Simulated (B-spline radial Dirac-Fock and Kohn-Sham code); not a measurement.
These are calculated numbers from a radial finite-basis atomic code; the model is Dirac-Fock ΔSCF + Breit + QED. Free neutral atoms.

Task: Order these X-ray lines by photon energy, lowest first.
A. Mo Lγ2
B. Tc Lγ2
C. Ru Lγ3
D. Pu Mα1
E. Nb Lα1
F. Ra Mζ2

Result: E (2167.4 eV), F (2186.1 eV), A (2833.4 eV), B (3006.1 eV), C (3185.3 eV), D (3353.2 eV).
